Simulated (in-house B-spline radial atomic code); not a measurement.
Whole-atom quantities along the 50-electron series, configuration [Kr] 4d10 4f4. Computed with a B-spline radial code for spherical atoms: non-relativistic Hartree-Fock, average of the configuration, point nuclei.

This level leaves out relativity, spin-orbit splitting included, which matters for heavy ions.

```
  ion   Z  E/Z² (Eh)  Σ<r²> (bohr²)  n(0)/Z³ (bohr⁻³)  Lamb diamagnetic shielding (ppm)  repulsion over attraction
Ir27+  77    -2.7779         5.5167           0.71672                           8648.34                    0.12196
Pt28+  78    -2.7878         5.2945           0.71708                           8779.54                    0.12072
Au29+  79    -2.7975         5.0862           0.71742                           8910.72                     0.1195
Hg30+  80    -2.8071         4.8903           0.71776                           9041.88                     0.1183
Tl31+  81    -2.8164         4.7061            0.7181                           9173.04                    0.11712
Pb32+  82    -2.8255         4.5324           0.71842                           9304.18                    0.11596
Bi33+  83    -2.8345         4.3686           0.71874                            9435.3                    0.11482
Po34+  84    -2.8432         4.2137           0.71906                           9566.42                     0.1137
At35+  85          ?              ?                 ?                                 ?                          ?
Rn36+  86    -2.8603         3.9285           0.71967                           9828.62                    0.11151
Fr37+  87          ?              ?                 ?                                 ?                          ?
Ra38+  88    -2.8766         3.6721           0.72025                           10090.8                     0.1094
Ac39+  89    -2.8846         3.5534           0.72054                           10221.9                    0.10837
Th40+  90    -2.8924         3.4406           0.72082                           10352.9                    0.10736
Pa41+  91    -2.9001         3.3332           0.72109                             10484                    0.10636
 U42+  92          ?              ?                 ?                                 ?                          ?
Np43+  93    -2.9149         3.1333           0.72162                           10746.1                    0.10442
Pu44+  94    -2.9222         3.0401           0.72188                           10877.1                    0.10348
```

(1) Fill in the row of At35+.

(2) Fill in the row of Fr37+.

(3) Fill in the row of U42+.

(4) With what power of Z does the column «Σ<r²> (bohr²)» change over this range?

## Answers

(1) E/Z² (Eh): -2.8518; Σ<r²> (bohr²): 4.0672; n(0)/Z³ (bohr⁻³): 0.71936; Lamb diamagnetic shielding (ppm): 9697.52; repulsion over attraction: 0.1126.

(2) E/Z² (Eh): -2.8685; Σ<r²> (bohr²): 3.7969; n(0)/Z³ (bohr⁻³): 0.71996; Lamb diamagnetic shielding (ppm): 9959.71; repulsion over attraction: 0.11045.

(3) E/Z² (Eh): -2.9076; Σ<r²> (bohr²): 3.2308; n(0)/Z³ (bohr⁻³): 0.72136; Lamb diamagnetic shielding (ppm): 10615; repulsion over attraction: 0.10538.

(4) A fit of the logarithm of its size against log Z from Z = 77 to 94 has slope -2.98. Unscreened non-relativistic hydrogenic orbitals would give -2.

Run times: 18 timed runs behind this took 0.05 to 0.24 s of wall time each (median 0.07 s), on one thread (processor not recorded).
